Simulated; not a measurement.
All-electron atom: U2+ in [Rn] 5f4. Calculated with a radial shooting solver on a logarithmic mesh with Libxc functionals: Dirac Kohn-Sham, PBEsol, spin-unpolarised, spherical densities, finite nucleus; open shells are shared between the two j in proportion to 2j + 1; Fermi nuclear charge, rms radius 5.8571 fm.

Unscreened Slater integrals over Kohn-Sham orbitals (eV). Large and small components are both included.

integral,value
"F0(5f7/2,5f7/2)",15.979
"F2(5f7/2,5f7/2)",7.6554
"F4(5f7/2,5f7/2)",4.8946
"F6(5f7/2,5f7/2)",3.5556
"F0(5f7/2,5f5/2)",16.237
"F2(5f7/2,5f5/2)",7.7916
"F4(5f7/2,5f5/2)",4.9862
"G2(5f7/2,5f5/2)",7.7838
"G4(5f7/2,5f5/2)",4.9823
"G6(5f7/2,5f5/2)",3.6212
"F0(5f7/2,6p3/2)",13.875
"F2(5f7/2,6p3/2)",6.4053
"G2(5f7/2,6p3/2)",4.7567
"G4(5f7/2,6p3/2)",3.4056
"F0(5f7/2,6p1/2)",15.100
"G4(5f7/2,6p1/2)",4.1505
"F0(5f5/2,5f5/2)",16.506
"F2(5f5/2,5f5/2)",7.9402
"F4(5f5/2,5f5/2)",5.0875
"F0(5f5/2,6p3/2)",14.029
"F2(5f5/2,6p3/2)",6.4021
"G2(5f5/2,6p3/2)",4.6463
"G4(5f5/2,6p3/2)",3.3440
"F0(5f5/2,6p1/2)",15.300
"G2(5f5/2,6p1/2)",5.8295
"F0(6p3/2,6p3/2)",12.847
"F2(6p3/2,6p3/2)",7.0271
"F0(6p3/2,6p1/2)",13.639
"G2(6p3/2,6p1/2)",7.0406
"F0(6p1/2,6p1/2)",14.671

Cost: the run behind this took 0.26 s (wall time) on one thread (processor not recorded).
